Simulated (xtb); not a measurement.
Input for xtb:
```
$ xtb mol.xyz --gfn 1 --chrg -2 --uhf 1 --json

# file mol.xyz
12

C      1.49656741     0.65737839     0.26214339
C      0.61023870    -0.58556102    -0.14877803
N     -0.64451027    -0.33232334    -0.69933552
C     -1.56765804     0.11016629     0.25612511
H      2.47787477     0.33959741     0.62663103
H      1.62968732     1.30947445    -0.59978361
H      0.99771043     1.22067626     1.04843187
H      1.20936784    -1.15145308    -0.88689697
H      0.58127136    -1.22689797     0.80281889
H     -1.41794612     1.16460312     0.67191495
H     -1.62321626    -0.53509755     1.19684204
H     -2.57806597     0.11345894    -0.18155247
```

Question: What does this run give for the partial charges in atom order, total energy?

Answer: 
```yaml
partial_charges_in_atom_order: C1 -0.06, C2 0.18, N3 -0.80, C4 0.16, H5 -0.24, H6 -0.18, H7 -0.17, H8 -0.16, H9 -0.12, H10 -0.20, H11 -0.18, H12 -0.21
total_energy: -13.8056 Eh
```

The charges are Mulliken charges. This dianion isn't bound in the gas phase: its highest occupied levels lie above zero, up to about 8 eV, and only the small basis keeps the excess charge on the molecule. The numbers show what the run prints, not the properties of a stable species.
